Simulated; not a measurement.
C5H11N2 (SMILES CC(=[N])NC(C)C), doublet, geometry from GFN2-xTB. Base run: PBE/cc-pVDZ.

Here is a job for the program.
Input:
```yaml
crystal:
  periodic: [false, false, false]
  atoms:
    - {symbol: C, position_ang: [2.52053885, 0.33792324, -0.06367454]}
    - {symbol: C, position_ang: [1.01094804, 0.51675136, 0.02962590]}
    - {symbol: N, position_ang: [0.48818427, 1.60319175, -0.26758630]}
    - {symbol: N, position_ang: [0.36924892, -0.60447615, 0.51935189]}
    - {symbol: C, position_ang: [-1.05881923, -0.78343700, 0.31234033]}
    - {symbol: C, position_ang: [-1.78238925, 0.48986400, 0.71984461]}
    - {symbol: C, position_ang: [-1.36770784, -1.15069773, -1.14274027]}
    - {symbol: H, position_ang: [2.90102736, 0.01279331, 0.90239090]}
    - {symbol: H, position_ang: [2.75101405, -0.41236668, -0.81853121]}
    - {symbol: H, position_ang: [2.98506536, 1.27939751, -0.34022362]}
    - {symbol: H, position_ang: [0.91042796, -1.45648415, 0.47809992]}
    - {symbol: H, position_ang: [-1.36118781, -1.61303565, 0.96580416]}
    - {symbol: H, position_ang: [-1.25301579, 1.32446333, 0.22332963]}
    - {symbol: H, position_ang: [-1.72317346, 0.64776736, 1.79318627]}
    - {symbol: H, position_ang: [-2.82046876, 0.47592435, 0.40332855]}
    - {symbol: H, position_ang: [-2.43021824, -1.33876376, -1.26971066]}
    - {symbol: H, position_ang: [-1.07627696, -0.32876980, -1.79302978]}
    - {symbol: H, position_ang: [-0.82064958, -2.04435836, -1.43937929]}
basis:
  gaussian:
    orbitals: cc-pVDZ
hamiltonian:
  xc: pbe
magnetization: {spin_polarized: true, initial_magnetization: 1}
```

The base run was repeated with changes; each row names its change, and settings that it needs were set with it.

```json
[
 {"change": "base", "ΔE vs base (µEh)": "0.0"},
 {"change": "lower_state_search = full", "ΔE vs base (µEh)": "0.0"},
 {"change": "lower_state_search = light", "ΔE vs base (µEh)": "0.0"},
 {"change": "fitting.mean_field = def2-universal-JKFIT", "ΔE vs base (µEh)": "-154"},
 {"change": "fitting.mean_field = cc-pVTZ-JKFIT", "ΔE vs base (µEh)": "-103"},
 {"change": "final_grid = 14, 28, 59", "ΔE vs base (µEh)": "0.6"},
 {"change": "nuclear_model = gaussian", "ΔE vs base (µEh)": "30.4"},
 {"change": "final_grid = 4, 8, 17", "ΔE vs base (µEh)": "1224"},
 {"change": "lower_state_search = off", "ΔE vs base (µEh)": "0.0"},
 {"change": "point_charge = charge:1.0 position_ang:2.5322, 4.5913, 3.3658", "ΔE vs base (µEh)": "-7858"},
 {"change": "forces = on", "ΔE vs base (µEh)": "0.0"}
]
```
